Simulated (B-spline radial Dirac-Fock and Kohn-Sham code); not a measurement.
**X-ray scattering factor of Cf⁶¹⁺**

System: californium as Cf⁶¹⁺ in the configuration [Kr] 4d1.

Input of the calculation (task.json; shells as n, l, electrons):

```json
{"items": [{
  "Z": 98,
  "q": 61,
  "cfg": [[1, 0, 2], [2, 0, 2], [2, 1, 6], [3, 0, 2], [3, 1, 6], [3, 2, 10], [4, 0, 2], [4, 1, 6], [4, 2, 1]],
  "A": 251,
  "rrms": 5.8435,
  "do": ["scatter"],
  "s": [0.0, 0.05, 0.1, 0.15, 0.2, 0.25, 0.3, 0.35, 0.4, 0.45, 0.5, 0.6, 0.7, 0.8, 0.9, 1.0, 1.1, 1.2, 1.4, 1.6, 1.8, 2.0, 2.5, 3.0, 3.5, 4.0, 5.0, 6.0],
  "pz": [0, 0.1, 0.14, 0.2, 0.27, 0.38, 0.54, 0.75, 1.1, 1.5, 2.1, 2.9, 4.1, 5.7, 7.9, 11.0, 16.0, 22.0, 31.0, 43.0, 60.0],
  "hv_scatter": [1000, 5000, 10000, 17479.3, 30000, 50000, 200000, 1000000]
}]}
```

Run with: `python xray_run.py task.json out`

The computed values come from a B-spline atomic structure program: Dirac-Fock orbitals of the configuration average with a finite nucleus. f₀ is the Fourier transform of the spherical electron density, S the Waller-Hartree incoherent function, and s = sin θ/λ. The electron scattering factor follows from the Mott-Bethe formula f_e = 0.023934 Å⁻¹·(Z − f₀)/s².

```
s (Å⁻¹)      f₀       S  f_e (Å)
      0  37.000   0.000        –
   0.05  36.979   0.021  584.192
    0.1  36.916   0.082  146.199
   0.15  36.810   0.183   65.089
    0.2  36.664   0.324   36.700
   0.25  36.478   0.502   23.560
    0.3  36.252   0.716   16.421
   0.35  35.989   0.963   12.116
    0.4  35.689   1.241    9.321
   0.45  35.355   1.547    7.404
    0.5  34.988   1.879    6.032
    0.6  34.165   2.607    4.244
    0.7  33.238   3.401    3.163
    0.8  32.226   4.241    2.460
    0.9  31.149   5.107    1.975
      1  30.027   5.983    1.627
    1.1  28.879   6.858    1.367
    1.2  27.721   7.721    1.168
    1.4  25.442   9.394    0.886
    1.6  23.290  10.979    0.698
    1.8  21.326  12.464    0.566
      2  19.578  13.842    0.469
    2.5  16.093  16.797    0.314
      3  13.516  19.139    0.225
    3.5  11.437  21.096    0.169
      4   9.676  22.827    0.132
      5   7.082  25.767    0.087
      6   5.645  28.066    0.061
```

f₀ starts at the number of electrons, 37, and has fallen to half at s ≈ 2.15 Å⁻¹. The sum of ⟨r²⟩ over the electrons is 1.148 bohr². For an ion f_e diverges as s goes to zero, because of the net charge.
